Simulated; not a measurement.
The same ligand exchange along the group B, Al, Ga, In.

Computed with an electronic-structure code on PBE0-D4/def2-TZVP structures; ΔE is electronic, products minus reactants. CCSD(T)/CBS adds triple-zeta CCSD(T) − MP2 to the extrapolated MP2 energy (def2 sets, frozen cores). This one scheme is used for every species. Functionals use def2-TZVPP. B3LYP here is the variant with VWN-RPA as its local correlation; programs differ in this. Elements past krypton have def2 core potentials. For Ga, In outer-core shells are correlated without core-valence functions, which leaves a few kJ/mol of doubt a bond. Scalar relativity is left out up to krypton. One conformer a species, not always the lowest.

```tsv
reaction	ωB97X-V (eV)	B3LYP-D4 (eV)	CCSD(T)/CBS(def2) (eV)
`C#CB(F)F` + `O[SiH3]` → `FB(F)O[SiH3]` + `C#C`	-0.95	-0.93	-0.95
`C#[C][Al]([F])[F]` + `O[SiH3]` → `[F][Al]([F])[O][SiH3]` + `C#C`	-0.95	-0.98	-0.97
`C#[C][Ga]([F])[F]` + `O[SiH3]` → `[F][Ga]([F])[O][SiH3]` + `C#C`	-0.26	-0.27	-0.25
`C#[C][In]([F])[F]` + `O[SiH3]` → `[F][In]([F])[O][SiH3]` + `C#C`	-0.01	-0.03	-0.04
```

Largest T1 diagnostic: 0.017, for `[F][In]([F])[O][SiH3]`.

Wall times of runs on species here (4 to 8 atoms): PBE0-D4/def2-TZVPP single point (10 runs), 0.4 to 4.8 s each; PBE0-D4/def2-TZVP vibrational analysis (10 runs), 6 s to 2.2 min each. They ran on 2 to 4 threads of Arm Neoverse V1 or Arm Neoverse V2 (where recorded). Some hosts were shared with other jobs. The program was a development build.
